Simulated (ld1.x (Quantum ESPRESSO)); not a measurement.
## molybdenum PAW: all-electron and pseudo phase curves

ld1.x (Quantum ESPRESSO) 7.5 input, shortened:

```
&input
   title='Mo', zed=42., rel=1, dft='PBE', iswitch=3,
   config='[Kr] 4d4 5s2 5p0'
 /
 &inputp
   pseudotype=3, lpaw=.true., tm=.true., lloc=-1, rcloc=2.50,
   nlcc=.true., rcore=1.60,
   which_augfun='PSQ', rmatch_augfun_nc=.true.
 /
6
4S  1  0   2.00   0.00  1.82  2.00  0.0
5S  2  0   2.00   0.00  1.82  2.00  0.0
4P  2  1   6.00   0.00  2.32  2.62  0.0
5P  3  1   0.00   0.00  2.32  2.62  0.0
4D  3  2   4.00   0.00  2.00  2.44  0.0
4D  3  2   0.00  -0.05  2.00  2.44  0.0
 &test
   configts(1)='4s2 4p6 4d4 5s2 5p0'
 /
```

The phase is arctan(r·u′/u) with u = r·R(r), unwrapped; energies in Ry, scanned from -7 to 5 Ry. A pole is an energy at which the radial function vanishes at the test radius. The pseudo phase is shifted by a multiple of π to meet the all-electron one at the reference energy, and phase errors are pseudo minus all-electron; the curves can meet again beyond the range given. Levels narrower than the energy grid can be missing from the lists of poles.

| channel | radius (bohr) | reference energy (Ry) | poles, all-electron | poles, pseudo | unbroken range about the reference energy with phases within 0.05 rad | phase error 1 Ry above the reference energy (rad) |
| --- | --- | --- | --- | --- | --- | --- |
| s | 2.84 | -0.36 | -4.92, 1.77 | -4.92, 1.75 | below 3.8 | -0.001 |
| p | 2.84 | -0.11 | -2.97, 2.87 | -2.97, 3.57 | below 3.1 | +0.039 |
| d | 2.84 | -0.42 | -0.08, 4.92 | -0.08 | the whole range | -0.000 |

Phases in the d channel:

```
E (Ry)  all-electron  pseudo
 -7.00         1.437   1.437
 -6.74         1.434   1.434
 -6.48         1.431   1.431
 -6.22         1.428   1.428
 -5.96         1.425   1.425
 -5.70         1.422   1.422
 -5.44         1.418   1.418
 -5.18         1.414   1.414
 -4.92         1.410   1.410
 -4.66         1.405   1.405
 -4.40         1.400   1.400
 -4.14         1.395   1.395
 -3.88         1.389   1.389
 -3.62         1.382   1.382
 -3.36         1.374   1.374
 -3.10         1.365   1.365
 -2.84         1.355   1.355
 -2.58         1.343   1.343
 -2.32         1.328   1.328
 -2.06         1.309   1.309
 -1.80         1.285   1.285
 -1.54         1.250   1.250
 -1.28         1.197   1.197
 -1.02         1.096   1.096
 -0.76         0.812   0.812
 -0.50        -0.571  -0.571
 -0.24        -1.429  -1.429
  0.02        -1.625  -1.625
  0.28        -1.721  -1.721
  0.54        -1.792  -1.792
  0.80        -1.862  -1.863
  1.06        -1.946  -1.947
  1.32        -2.065  -2.065
  1.58        -2.260  -2.259
  1.84        -2.625  -2.622
  2.10        -3.256  -3.248
  2.36        -3.853  -3.844
  2.62        -4.182  -4.176
  2.88        -4.357  -4.352
  3.14        -4.461  -4.457
  3.40        -4.530  -4.526
  3.66        -4.580  -4.575
  3.92        -4.617  -4.613
  4.18        -4.648  -4.643
  4.44        -4.673  -4.668
  4.70        -4.696  -4.690
  4.96        -4.716  -4.709
```

Cost: the calculation behind this took 2.8 s (wall time) on one thread (processor not recorded).
